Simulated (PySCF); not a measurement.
Screening by computed properties: pick the candidate that meets the target.

All species are isolated and taken at one optimised geometry, non-relativistic unless stated; the electronic structure was computed with PySCF and density fitting.

The conformers computed, where there is a choice (atom-mapped SMILES and torsion angles):
- `[CH3:1][S:2][Si@:3]([NH2:4])([C:5]#[N:6])[SiH2:7][SiH2:8][C:9]#[N:10]`: C1–S2–Si3–N4 52°, S2–Si3–Si7–Si8 -64°, Si3–Si7–Si8–C9 -30°, H–N4–Si3–S2 -165°, H–N4–Si3–S2 56°
- `[CH3:1][C:2]([CH3:3])([CH3:4])[SiH2:5][O:6][SiH3:7]`: C1–C2–Si5–O6 59°
- `[CH3:1][CH2:2][CH2:3][NH:4][CH2:5][SiH2:6][C:7]#[N:8]`: C1–C2–C3–N4 175°, C2–C3–N4–C5 68°, C3–N4–C5–Si6 171°, N4–C5–Si6–C7 64°
- `[SH:1][SiH2:2][Cl:3]`: H–S1–Si2–Cl3 43°
- `[CH3:1][Si@:2]1([NH2:3])[NH:4][CH2:5][C:6]12[CH2:7][CH2:8]2`: H–N3–Si2–C1 -30°, H–N3–Si2–C1 -176°
- `[F:1][SiH2:2][O:3][SiH2:4][Cl:5]`: F1–Si2–O3–Si4 59°, Si2–O3–Si4–Cl5 71°
- `[CH3:1][N:2]([SiH3:3])/[N:4]=[CH:5]\[CH:6]1[CH2:7][CH2:8]1`: C1–N2–N4–C5 164°, N4–C5–C6–C7 128°

Question: Wanted: HOMO–LUMO gap below 6 eV (PBE0/pcSseg-1) and dipole moment above 2 D (PBE0/pcSseg-1), at GFN2-xTB geometries. Which candidate meets both?
A. `CC(C)(C)[SiH2]O[SiH3]`
B. `C1CC12[Si@@](N)(NC2)C`
C. `S[SiH2]Cl`
D. `C([SiH2]CNCCC)#N`
E. `[SiH2]([Si@](SC)(C#N)N)[SiH2]C#N`

Answer: E. Computed values:
```csv
species,HOMO–LUMO gap,dipole moment
[SiH2]([Si@](SC)(C#N)N)[SiH2]C#N,5.71 eV,3.25 D
C([SiH2]CNCCC)#N,6.26 eV,3.80 D
C1CC12[Si@@](N)(NC2)C,7.52 eV,1.32 D
S[SiH2]Cl,7.63 eV,1.01 D
CC(C)(C)[SiH2]O[SiH3],7.94 eV,0.75 D
```

Question: Wanted: smallest rotational constant above 0.94 GHz (GFN2-xTB) and HOMO energy above -6.4 eV (PBE0/pcSseg-1), at GFN2-xTB geometries. Which candidate meets both?
A. `CS[Si@]([SiH2][SiH2]C#N)(N)C#N`
B. `CCCNC[SiH2]C#N`
C. `CN([SiH3])/N=C\C1CC1`
D. `CC(C)([SiH2]O[SiH3])C`
E. `[SiH2](O[SiH2]F)Cl`
F. `C[Si@]1(N)NCC12CC2`

Answer: F. Computed values:
| species | smallest rotational constant | HOMO energy |
| --- | --- | --- |
| CS[Si@]([SiH2][SiH2]C#N)(N)C#N | 0.424 GHz | -7.32 eV |
| CCCNC[SiH2]C#N | 0.586 GHz | -6.60 eV |
| CN([SiH3])/N=C\C1CC1 | 0.809 GHz | -5.88 eV |
| CC(C)([SiH2]O[SiH3])C | 0.892 GHz | -7.66 eV |
| [SiH2](O[SiH2]F)Cl | 0.984 GHz | -9.02 eV |
| C[Si@]1(N)NCC12CC2 | 1.289 GHz | -6.23 eV |

Timing: 7 timed runs behind this (PBE0/pcSseg-1 NMR shielding; inputs of 6 to 21 atoms) took 3.8 to 92 s of wall time each (median 38 s), on one thread of Arm Neoverse N1 or Arm Neoverse V1 (where recorded). Some hosts were shared with other jobs, which can slow a run.
